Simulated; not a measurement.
Task: Np3+, 90 electrons, occupied as [Rn] 5f(5/2: 3, 7/2: 0) 7s1 (not the ground configuration). Method: Dirac Kohn-Sham, relativistic LDA (MacDonald-Vosko exchange, VWN5 correlation), spin-unpolarised, spherical densities, finite nucleus; Fermi nuclear charge, rms radius 5.7436 fm; computed with a radial shooting solver on a logarithmic mesh with Libxc functionals. Some entries of the table are withheld. Estimate them.

orbital  occ.  eigenvalue (Ry)  <r> (bohr)  <r^2> (bohr^2)
1s1/2       2        -8660.224     0.01351       0.0002568
2s1/2       2        -1627.585         (1)        0.003772
2p1/2       2        -1572.384     0.04517        0.002591
2p3/2       4        -1280.285     0.05548        0.003751
3s1/2       2        -414.3781      0.1454         0.02437
3p1/2       2        -388.8193      0.1364         0.02184
3p3/2       4        -321.2364      0.1550         0.02792
3d3/2       4        -280.2178      0.1334         0.02089
3d5/2       6        -266.4893      0.1389         0.02251
4s1/2       2        -107.9279      0.3157          0.1127
4p1/2       2        -96.28033      0.3136          0.1121
4p3/2       4        -78.52922      0.3503          0.1394
4d3/2       4        -59.80600      0.3462             (2)
4d5/2       6        -56.53018      0.3571             (3)
4f5/2       6        -31.78850      0.3449          0.1392
4f7/2       8        -30.92257      0.3503          0.1435
5s1/2       2        -25.89255      0.6549          0.4796
5p1/2       2        -21.29984      0.6797          0.5190
5p3/2       4        -17.00238      0.7584          0.6457
5d3/2       4              (4)      0.8445          0.8097
5d5/2       6              (5)      0.8721          0.8633
6s1/2       2         -5.69909       1.420           2.246
6p1/2       2         -4.31518         (6)           2.745
6p3/2       4         -3.54797         (7)           3.513
5f5/2       3         -2.44666       1.276           1.946
5f7/2       0         -2.36637       1.304           2.034
7s1/2       1         -1.78654       3.132           10.86

Result: 
(1) 2s1/2 <r> (bohr): 0.05589
(2) 4d3/2 <r^2> (bohr^2): 0.1381
(3) 4d5/2 <r^2> (bohr^2): 0.1468
(4) 5d3/2 eigenvalue (Ry): -10.22194
(5) 5d5/2 eigenvalue (Ry): -9.57565
(6) 6p1/2 <r> (bohr): 1.566
(7) 6p3/2 <r> (bohr): 1.772

The run behind this took 0.57 s on one thread (processor not recorded).
